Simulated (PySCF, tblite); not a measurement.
Isomers of C2H13ClN2Si3, one GFN2-xTB conformer each. Single-point energies are computed at PBE0/pcSseg-1 (PySCF, gas phase, no added dispersion term), electronic only.

```tsv
SMILES	GFN2-xTB relative energy (kJ/mol)
CN[Si@@H](C[SiH2]Cl)[SiH2]N	171.5
[SiH3]NCCN([SiH3])[SiH2]Cl	0.0
```

Conformers: `[CH3:1][NH:2][Si@@H:3]([CH2:4][SiH2:5][Cl:6])[SiH2:7][NH2:8]` with C1–N2–Si3–C4 -177°, N2–Si3–C4–Si5 -68°, Si3–C4–Si5–Cl6 63°, N2–Si3–Si7–N8 -162°, Si3–Si7–N8–H -48° and 175°; `[SiH3:1][NH:2][CH2:3][CH2:4][N:5]([SiH3:6])[SiH2:7][Cl:8]` with Si1–N2–C3–C4 -82°, N2–C3–C4–N5 173°, C3–C4–N5–Si6 76°, C4–N5–Si7–Cl8 176°.

Question: What does PBE0/pcSseg-1 give for the same structures?

Answer: 
| SMILES | PBE0/pcSseg-1 E (Eh) | PBE0/pcSseg-1 (kJ/mol) | GFN2-xTB (kJ/mol) | point group |
| --- | --- | --- | --- | --- |
| CN[Si@@H](C[SiH2]Cl)[SiH2]N | -1521.49460 | 0.0 | 171.5 | C1 |
| [SiH3]NCCN([SiH3])[SiH2]Cl | -1521.47018 | 64.1 | 0.0 | C1 |

GFN2-xTB puts [SiH3]NCCN([SiH3])[SiH2]Cl lowest instead. As drawn, the lower has an Si–Si bond and an Si–C bond, which the higher lacks.

Question: Which frontier levels, dipoles and rotational constants go with these structures?

Answer: 
```json
{"SMILES": "CN[Si@@H](C[SiH2]Cl)[SiH2]N", "HOMO (eV, PBE0/pcSseg-1)": "-6.53", "LUMO (eV)": "-0.32", "dipole (D)": "1.99", "A, B, C (MHz)": "1509, 505.6, 394.9"}
{"SMILES": "[SiH3]NCCN([SiH3])[SiH2]Cl", "HOMO (eV, PBE0/pcSseg-1)": "-6.66", "LUMO (eV)": "0.19", "dipole (D)": "1.85", "A, B, C (MHz)": "1742, 435.4, 365.1"}
```

Question: What happens when harmonic zero-point energies from GFN2-xTB frequencies are added?

Answer: 
```json
{"SMILES": "CN[Si@@H](C[SiH2]Cl)[SiH2]N", "ZPE (kJ/mol)": "390.1", "electronic (kJ/mol)": "0.0", "with ZPE (kJ/mol)": "0.0"}
{"SMILES": "[SiH3]NCCN([SiH3])[SiH2]Cl", "ZPE (kJ/mol)": "378.9", "electronic (kJ/mol)": "64.1", "with ZPE (kJ/mol)": "52.9"}
```

The zero-point energies span 11.2 kJ/mol. The order is unchanged.

Wall time of the runs with 21 atoms in the input: PBE0/pcSseg-1 NMR shielding in PySCF (2 runs), 54 to 60 s each. They ran on one thread of Arm Neoverse V1 or Arm Neoverse V2. Each time covers all that its run computed. The hosts were shared with other jobs, which can slow a run.
